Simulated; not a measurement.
Values are calculated unless marked as measured or tabulated.
Excited configurations of Es I: one electron is placed in a higher orbital outside [Rn] 5f11 7s1. The ground configuration is [Rn] 5f11 7s2. Code: a radial shooting solver on a logarithmic mesh with Libxc functionals. Model: scalar-relativistic Kohn-Sham, SCAN, spin-unpolarised, spherical densities, finite nucleus; meta-GGA in the generalised Kohn-Sham scheme; Fermi nuclear charge, rms radius 5.85 fm (estimated from 0.836 A^(1/3) + 0.57 fm). Excitation = E - E(ground); binding = E(ion) - E, where the ion is the core of charge +1; n* = 1/sqrt(2 binding) in atomic units, and the quantum defect is n - n*.

| outer orbital | excitation (eV) | binding (eV) | quantum defect | eigenvalue (eV) | <r> (bohr) |
|---|---|---|---|---|---|
| 6d | 3.467 | 3.290 | 3.966 | -0.705 | 4.126 |
| 6f | 5.910 | 0.847 | 1.992 | -0.387 | 18.24 |
| 7p | 3.511 | 3.246 | 4.953 | -1.652 | 5.786 |
| 7d | 5.427 | 1.330 | 3.802 | -0.638 | 12.47 |
| 7f | 6.181 | 0.576 | 2.141 | -0.326 | 30.91 |

The Delta-SCF ionisation energy is 6.757 eV (NIST Atomic Spectra Database: 6.368 eV, measured). Self-interaction in the functional shifts the binding energies and quantum defects, so they are the method's values and not measured ones. Spin polarisation and multiplet splitting are left out, so open shells lie too high by an amount that depends on their filling. Spin-orbit splitting is averaged out at the scalar-relativistic level.

Beside tabulated values, note that spin-unpolarised runs miss the spin-polarisation part of the exchange energy of open shells, and scalar-relativistic runs lack spin-orbit coupling.

Time and hardware: 7 timed runs behind this needed 0.16 to 1.1 s of wall time each (median 0.19 s), on one thread of Arm Neoverse V2. The hosts were shared with other jobs, which can slow a run.
